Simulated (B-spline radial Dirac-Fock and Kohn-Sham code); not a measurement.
# Photoemission from Rn⁶⁺ at 2600 eV, detector at θ = 60°, φ = 180°

System: the Rn⁶⁺ ion, configuration [Xe] 4f14 5d10 6s2. Level of theory: Dirac-Hartree-Slater photoionisation with a Latter tail; cross sections with all multipoles, angular parameters from the dipole term and its interference with E2; an atomic code on a B-spline grid. Thresholds are orbital energies of the model. For linearly polarised light dσ/dΩ = σ/(4π) [1 + β P₂(cos θ) + (δ + γ cos²θ) sin θ cos φ], with θ from the polarisation vector and φ the angle between the beam and the projection of the electron momentum on the plane normal to the polarisation. The dipole factor is 1 + βP₂ and the non-dipole term is the rest of the bracket. Open shells are filled statistically over j.

```tsv
subshell	threshold (eV)	σ (kb)	β	γ	δ	dipole factor	non-dipole term	dσ/dΩ (kb/sr)
4s	1147.4	13.2	1.81	0.65	-0.001	0.774	-0.140	0.664
4p1/2	1013.3	15.9	1.56	0.37	0.002	0.805	-0.081	0.918
4p3/2	853.7	41.1	1.53	0.15	0.001	0.808	-0.032	2.53
4d3/2	633.8	50.8	1.28	-0.05	0.019	0.841	-0.005	3.38
4d5/2	603.7	71.7	1.33	-0.03	0.018	0.834	-0.009	4.70
4f5/2	315.1	33.8	1.07	0.43	0.119	0.866	-0.195	1.80
4f7/2	307.7	42.4	1.06	0.45	0.119	0.868	-0.200	2.25
5s	285.2	3.59	1.83	0.42	-0.002	0.771	-0.090	0.194
5p1/2	235.7	3.92	1.69	0.17	-0.007	0.789	-0.032	0.236
5p3/2	201.3	9.17	1.64	0.05	-0.003	0.795	-0.008	0.575
5d3/2	128.7	8.12	1.38	-0.01	0.021	0.828	-0.017	0.524
5d5/2	123.7	11.3	1.40	0.02	0.019	0.825	-0.021	0.722
6s	91.38	0.782	1.84	0.38	-0.002	0.770	-0.081	0.0429
```

Values without a named source are computed, but for edge energies of neutral atoms, which are taken from tables.
